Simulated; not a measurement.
`C[SiH](Cl)B[SiH3]` + H₂ → `B[SiH](C)Cl` + SiH₄ at 400 K and 1 bar (hydrogenolysis of a B–Si bond).

Gas-phase electronic energies from the program, PBE0-D4/def2-TZVP geometries. CCSD(T)/CBS adds triple-zeta CCSD(T) − MP2 to the extrapolated MP2 energy (def2 sets, frozen cores). This one scheme is used for every species. One conformer a species, not always the lowest.

```tsv
species	CCSD(T)/CBS energy (Eh)	H − E (kJ/mol)	S (J/(mol·K))
`C[SiH](Cl)B[SiH3]`	-1105.61576	262.8	455.0
H₂	-1.17544	38.0	139.0
`B[SiH](C)Cl`	-815.33808	209.0	376.1
SiH₄	-291.46306	96.9	218.6
```

H − E and S are ideal-gas, rigid-rotor, harmonic terms from PBE0-D4/def2-TZVP, for one conformer and one mirror image of each species. For small species the MP2-based limit differs from directly extrapolated CCSD(T) by up to some mEh (0.8 for H₂); such offsets cancel only in part. 1 Eh = 2625.50 kJ/mol, R = 8.31446 J/(mol·K).

Question: By hand: ΔE, ΔH, ΔS and ΔG.

Answer: ΔE = (-815.33808) + (-291.46306) − (-1105.61576) − (-1.17544) = -0.00994 Eh = -26.1 kJ/mol. Δ(H − E) = 209.0 + 96.9 − 262.8 − 38.0 = 5.1, so ΔH = -21.0 kJ/mol. ΔS = 376.1 + 218.6 − 455.0 − 139.0 = 0.7 J/(mol·K). ΔG = -21.0 − 400 × (0.7)/1000 = -21.3 kJ/mol.

Question: By hand: the equilibrium constant, and the temperature at which ΔG would vanish if ΔH and ΔS stayed fixed.

Answer: log₁₀ K = −ΔG/(RT ln 10) = 2.8. ΔH and −TΔS have one sign here, so there is no such temperature. One of them is within its doubt of zero, so this could turn.

The number of gas molecules stays the same, so ΔS is small and ΔH decides. A doubt of 5 kJ/mol in ΔE shifts log₁₀ K by 0.7 here. Other conformers and mirror images would add mixing entropy, several J/(mol·K) or more a flexible species. Modes under 60 cm⁻¹, often nearly free rotors, make the harmonic entropy too high. These are equilibria of isolated gas molecules and say nothing of rates. Largest T1 diagnostic: 0.012 (customary marks: 0.02 for closed shells, 0.045 for open ones).

Wall-clock times of runs on species here (2 to 13 atoms): PBE0-D4/def2-TZVP relaxation (4 runs), 0.15 to 86 s each; PBE0-D4/def2-TZVP vibrational analysis (4 runs), 0.15 s to 4 min each. They ran on 2 to 4 threads of Arm Neoverse V1 or Arm Neoverse V2 (where recorded). Some hosts were shared, so the times are rough. The program was a development build.
